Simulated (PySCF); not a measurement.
Compound: Ga(OCMe2)H3, C3H9GaO.
Geometry (PBE0-D3(BJ)/def2-SVP, Å), atoms numbered from 1 in this order:
```xyz
14
C3H9GaO angstrom
Ga    -0.518   -1.067   -2.182
O     -0.473   -0.931   -0.072
C     -0.018   -0.020    0.612
C     -0.073   -0.119    2.100
C      0.593    1.189   -0.015
H      0.944   -0.031    2.514
H     -0.649    0.730    2.503
H     -0.528   -1.067    2.408
H     -0.140    1.639   -0.704
H      1.436    0.866   -0.647
H      0.932    1.929    0.720
H      1.048   -0.957   -2.418
H     -1.350    0.258   -2.454
H     -1.223   -2.465   -2.321
```

The closed-shell ground state was solved at several levels (PySCF, density fitting, gas phase). Relativistic effects, spin–orbit coupling among them, are left out although an element past zinc is present.

| level | basis functions | HOMO (eV) | LUMO (eV) | gap (eV) | dipole (D) |
| --- | --- | --- | --- | --- | --- |
| PBE/pcSseg-1 (pcSseg-2 on Ga) | 176 | -6.22 | -2.80 | 3.42 | 5.77 |
| B3LYP/pcSseg-1 (pcSseg-2 on Ga) | 176 | -7.25 | -1.97 | 5.28 | 5.95 |
| PBE0/def2-SVPD | 193 | -7.42 | -1.77 | 5.65 | 5.98 |
| PBE/pcJ-1 (pcSseg-1 on Ga) | 239 | -6.28 | -2.83 | 3.45 | 5.85 |

(1) Estimate the row for PBE0/pcSseg-1 (pcSseg-2 on Ga), a basis of 176 functions; the other rows only guide the guess.

(2) Over all these levels, which gives the widest orbital gap and which the narrowest?

(3) In the pcSseg-1 (pcSseg-2 on Ga) basis, how does the gap go with the fixed share of exact exchange?

(4) How far do the dipole and the HOMO energy spread over the levels?

## Answers

(1) HOMO -7.45 eV, LUMO -1.71 eV, gap 5.74 eV, dipole 5.95 D.

(2) PBE0/pcSseg-1 (pcSseg-2 on Ga) (global hybrid, 25 % exact exchange) has the widest, 5.74 eV, and PBE/pcSseg-1 (pcSseg-2 on Ga) (GGA) the narrowest, 3.42 eV. The two share the basis. From the narrowest to the widest the HOMO moves by -1.23 eV and the LUMO by +1.09 eV.

(3) PBE (0 %) 3.42 eV; B3LYP (20 %) 5.28 eV; PBE0 (25 %) 5.74 eV. Each rise in the share widens the gap here.

(4) The dipole runs from 5.77 to 5.98 D (mean 5.90 D) and the HOMO from -7.45 to -6.22 eV.

One conformer stands for the species.

Wall times with 14 atoms in the input: B3LYP/pcSseg-1 Ga:pcSseg-2 NMR shielding, 63 s; PBE/pcSseg-1 Ga:pcSseg-2 NMR shielding, 1.7 min; PBE/pcJ-1 Ga:pcSseg-1 indirect spin-spin coupling, 1.7 min; PBE0/pcSseg-1 Ga:pcSseg-2 NMR shielding, 1.8 min; TDDFT PBE0/def2-SVPD, 2.1 min. They ran on one thread of Intel Xeon at 2.5 GHz. This isn't a like-for-like benchmark. The hosts were shared with other jobs, which can slow a run.
